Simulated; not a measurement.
**Relaxing a trial structure of C3H7CdF**

The starting geometry of this gas-phase singlet was optimised with GFN2-xTB; its bonds are those of `C[CH](C)[Cd][F]`.

```xyz
12

C    -1.0654   -0.2965    0.3820
C     0.3256    0.2908    0.1955
C     1.3674   -0.7850   -0.0755
Cd    0.0371    1.8019   -1.3666
F    -1.8223    2.6094   -1.1000
H    -1.8042    0.4976    0.5165
H    -1.3524   -0.9057   -0.4804
H    -1.0924   -0.9360    1.2668
H     0.6039    0.8716    1.0864
H     2.3649   -0.3623   -0.1819
H     1.1275   -1.3553   -0.9728
H     1.3875   -1.4856    0.7640
```

Problem. Where would you expect an optimisation with PBE0-D4/def2-SVP to take it?

Solution. It keeps its bonds, and is `C[CH](C)[Cd][F]`.

The energy falls by 1.03 eV over 13 steps:

| step | E − E(last) (eV) |
| --- | --- |
| 1 | 1.029 |
| 2 | 0.759 |
| 4 | 0.444 |
| 5 | 0.339 |
| 6 | 0.248 |
| 8 | 0.089 |
| 9 | 0.037 |
| 10 | 0.008 |
| 12 | 0.000 |
| 13 | 0.000 |

Final geometry (Å):

```xyz
12

C    -1.1059   -0.5876    0.6570
C     0.1210    0.2529    0.3211
C     1.2766   -0.5981   -0.1933
Cd   -0.3505    1.8187   -1.0206
F    -0.7832    3.2548   -2.2539
H    -1.9250    0.0107    1.0856
H    -1.5060   -1.1099   -0.2275
H    -0.8492   -1.3678    1.3979
H     0.4492    0.7781    1.2344
H     2.1869   -0.0076   -0.3807
H     1.0227   -1.1202   -1.1304
H     1.5403   -1.3791    0.5444
```

No frequencies were run, so the end isn't proven a minimum. Atoms past krypton carry core potentials, without spin–orbit terms. Run with an electronic-structure code, 37 s on 2 threads of Arm Neoverse V2, on a shared host.
